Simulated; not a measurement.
A set of 12 reactions (ligand exchange), with CCSD(T)/CBS values in kJ/mol:

```
                                                                     reaction      ΔE
                 `F[SiH2][BH][SnH3]` + `N=C=O` → `O=C=[N][SnH3]` + `B[SiH2]F`   -43.4
                               `[SiH3][SiH2]Cl` + H₂S → `[SiH3][SiH2]S` + HCl    36.0
                             `[BH2][AlH][S]C` + `OBF` → `BOBF` + `C[S][AlH2]`  -144.6
     `[F][Cd][O][SiH3]` + `N[SiH](F)Br` → `F[SiH](Br)N[SiH3]` + `[OH][Cd][F]`    49.2
                   `C[S][Al]([Cl])[Cl]` + `BO` → `B[O][Al]([Cl])[Cl]` + CH₃SH   -19.2
                                            `BC1=CC1` + H₂S → `BS` + `C1=CC1`   -38.1
 `[OH][Al]([Cl])[SiH2]Cl` + `N[SiH2]F` → `F[SiH2]N[SiH2]Cl` + `[OH][AlH][Cl]`   -64.9
      `CN([SiH3])[SiH2]O` + `CO[SiH](O)O` → `CO[SiH](O)O[SiH2]O` + `CN[SiH3]`   -58.3
                                `C=NB(F)Cl` + `N=C=O` → `O=C=NB(F)Cl` + `C=N`   -28.7
                      `C[Si](C)(C)[GaH2]` + `NN` → `C[Si](C)(C)NN` + `[GaH3]`   -41.8
`N=C([SiH3])S[SiH3]` + `CO[SiH](O)Br` → `CO[SiH](Br)O[SiH3]` + `N=C([SiH3])S`   -54.7
   `BO[SiH2]S[SiH3]` + `[CH3][AlH][OH]` → `[CH3][AlH][O][SiH3]` + `BO[SiH2]S`   -44.3
```

Program: an electronic-structure code. Geometries: PBE0-D4/def2-TZVP. ΔE: electronic, gas phase. CBS: MP2 limit from def2 TZ/QZ plus the TZ coupled-cluster correction, frozen cores. This one scheme is used for every species. Functionals use def2-TZVPP. B3LYP here is the variant with VWN-RPA as its local correlation; programs differ in this. Elements past krypton have def2 core potentials. For Br, Cd, Ga, Sn outer-core shells are correlated without core-valence functions, which leaves a few kJ/mol of doubt a bond. Scalar relativity is left out up to krypton. One conformer a species, not always the lowest.

(1) Give the mean, mean absolute and largest difference (level minus CCSD(T)/CBS, kJ/mol) for: PBE-D4, r2SCAN-D4, PBE0-D4, ωB97X-V, B2PLYP, PBE, r2SCAN, B3LYP, HF/def2-TZVPP, MP2/def2-TZVPP, CCSD/def2-TZVPP, CCSD(T)/def2-TZVPP, MP2/def2-QZVPP, SCS-MP2/def2-QZVPP. (Estimate.)

The largest T1 diagnostic in the set is 0.018, for `N=C=O` (customary mark 0.02).

CCSD(T)/CBS is a level of theory with its own doubt, and the functionals carry their triple-zeta basis error, so these figures describe this set and don't rank the functionals.

## Answers

(1) The program gave:
```tsv
level	mean	mean absolute	largest
PBE-D4	9.6	11.7	19.7
r2SCAN-D4	2.2	3.2	6.4
PBE0-D4	5.9	6.7	13.9
ωB97X-V	-1.2	2.8	-7.3
B2PLYP	-3.0	4.7	-9.1
PBE	8.9	10.3	21.8
r2SCAN	2.1	2.9	5.9
B3LYP	-2.4	5.8	-12.0
HF/def2-TZVPP	-14.4	19.8	-31.0
MP2/def2-TZVPP	-1.7	3.7	-8.5
CCSD/def2-TZVPP	-3.2	4.3	-9.5
CCSD(T)/def2-TZVPP	-1.2	2.0	-4.5
MP2/def2-QZVPP	-1.4	3.4	-8.7
SCS-MP2/def2-QZVPP	-4.4	5.5	-12.4
```

Wall-clock times of runs on species here (2 to 18 atoms): PBE-D4/def2-TZVPP single point (46 runs), 0.2 to 11 s each on 2 to 8 threads, plus one NVIDIA H100 GPU for 4 of the runs; wB97X-V/def2-TZVPP single point (46 runs), 0.45 to 26 s each on 2 to 8 threads, plus one NVIDIA H100 GPU for 4 of the runs; PBE0-D4/def2-TZVP relaxation (46 runs), 0.6 s to 1.9 min each on 2 to 8 threads, plus one NVIDIA H100 GPU for 5 of the runs; PBE0-D4/def2-TZVP vibrational analysis (37 runs), 1.5 s to 4.3 min each on 2 to 4 threads. They ran on various AMD EPYC, Arm Neoverse and Intel Xeon processors (where recorded). Some hosts and some GPUs were shared, and the program was a development build.
